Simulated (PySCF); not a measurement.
Species: CH5FGeSe.
Geometry (GFN2-xTB, Å), atoms numbered from 1 in this order:
```xyz
9
CH5FGeSe angstrom
F     -1.307    1.310    0.371
C     -0.863    0.540   -0.682
Ge     0.322   -0.883    0.076
Se     2.202    0.069    1.053
H     -0.339    1.207   -1.370
H     -1.746    0.130   -1.175
H     -0.475   -1.691    1.074
H      0.780   -1.813   -1.020
H      1.440    1.136    1.648
```

The closed-shell ground state was solved at several levels (PySCF, density fitting, gas phase). The calculation is non-relativistic and has no spin–orbit coupling, an omission that weighs most on germanium and selenium.

| level | basis functions | HOMO (eV) | LUMO (eV) | gap (eV) | dipole (D) |
| --- | --- | --- | --- | --- | --- |
| CAM-B3LYP/def2-SVPD | 162 | -8.30 | 0.42 | 8.72 | 1.75 |
| PBE0/pcSseg-1 | 141 | -7.00 | -0.01 | 6.99 | 1.68 |

(1) What might B3LYP/pcJ-1 (pcSseg-1 on Ge, pcSseg-1 on Se) (186 basis functions) give for the same quantities?

(2) Over all these levels, which gives the widest orbital gap and which the narrowest?

(3) How far do the dipole and the HOMO energy spread over the levels?

Answers

(1) HOMO -6.72 eV, LUMO -0.24 eV, gap 6.48 eV, dipole 1.64 D.

(2) CAM-B3LYP/def2-SVPD (range-separated hybrid) has the widest, 8.72 eV, and B3LYP/pcJ-1 (pcSseg-1 on Ge, pcSseg-1 on Se) (global hybrid, 20 % exact exchange) the narrowest, 6.48 eV. Functional and basis both differ between the two, so the spread mixes both effects.

(3) The dipole runs from 1.64 to 1.75 D (mean 1.69 D) and the HOMO from -8.30 to -6.72 eV.

One conformer stands for the species.

Run times: 3 timed runs behind this (inputs of 9 atoms) took 15 to 58 s of wall time each, on one thread of Arm Neoverse V1. Among them: PBE0/pcSseg-1 NMR shielding, 15 s; TDDFT CAM-B3LYP/def2-SVPD, 27 s. The times give a sense of scale, and aren't a controlled comparison. The hosts were shared with other jobs, which can slow a run.
